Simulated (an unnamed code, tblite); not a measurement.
Removing an electron: Cr(OAc)3 (C₆H₉CrO₆). The state is a quartet with charge 0. Geometry: PBE-D4/def2-SVP. The unnamed code, gas phase; energy differences of separate SCF runs; the oxidised species was run as a triplet alone.

```xyz
22

Cr   -0.011   -0.022    0.001
O     0.968   -1.621   -0.745
C     1.457   -0.859   -1.655
C     2.419   -1.382   -2.678
O     1.107    0.376   -1.632
H     2.182   -2.434   -2.921
H     3.443   -1.353   -2.251
H     2.401   -0.749   -3.584
O    -0.620   -0.711    1.796
C     0.496   -0.315    2.293
C     0.798   -0.463    3.753
O     1.329    0.238    1.487
H     0.328   -1.383    4.147
H     0.362    0.401    4.295
H     1.889   -0.468    3.923
O    -1.728   -0.062   -1.058
C    -1.980    1.125   -0.637
C    -3.207    1.865   -1.075
O    -1.120    1.658    0.154
H    -4.046    1.159   -1.217
H    -3.001    2.348   -2.053
H    -3.466    2.651   -0.343
```

The xTB rows come from tblite. B3LYP takes the VWN-RPA correlation. Single mean-field runs in def2-TZVP are fitted with def2-universal-jkfit.

Task: Estimate orbital energies and vertical ionisation energies at: GFN1-xTB; GFN2-xTB; HF/def2-TZVP; PBE-D4/def2-TZVP; r2SCAN-D4/def2-TZVP; B3LYP-D4/def2-TZVP; PBE0-D4/def2-TZVP.

Result: 
```tsv
level	−HOMO (eV)	vertical IE (eV)	−LUMO (eV)	HOMO–LUMO gap (eV)	remarks
GFN1-xTB	–	14.77	–	–	–
GFN2-xTB	–	12.94	–	–	–
HF/def2-TZVP	12.68	11.70	-2.61	15.29	spin-contaminated (⟨S²⟩ 2.18) (+1 triplet)
PBE-D4/def2-TZVP	5.43	8.51	2.67	2.76	–
r2SCAN-D4/def2-TZVP	6.23	9.03	2.54	3.69	spin-contaminated (⟨S²⟩ 2.13) (+1 triplet)
B3LYP-D4/def2-TZVP	7.70	9.49	1.87	5.83	–
PBE0-D4/def2-TZVP	8.13	9.63	1.62	6.51	–
```

Run but left out: PBE-QIDH/def2-TZVP (charge +1 triplet: ⟨S²⟩ 2.16, where a pure state has 2.00).  HOMO and LUMO are the levels of the spin that leaves or enters (xTB has no such levels and no spin-polarisation term). Other spin states of the ions may lie lower, which would lower the ionisation energy or raise the affinity. Raw xTB energy differences between charge states are shifted by several eV; the methods need an empirical correction for them.

Run times (inputs of 22 atoms; wall time, on AMD EPYC 7R13): r2SCAN-D4/def2-TZVP single point in the unnamed code (2 runs), 6 to 10 s each on one NVIDIA H100 GPU, with 2 threads. Each time covers all that its run computed. The hosts and some GPUs were shared with other jobs. The unnamed code was a development build.
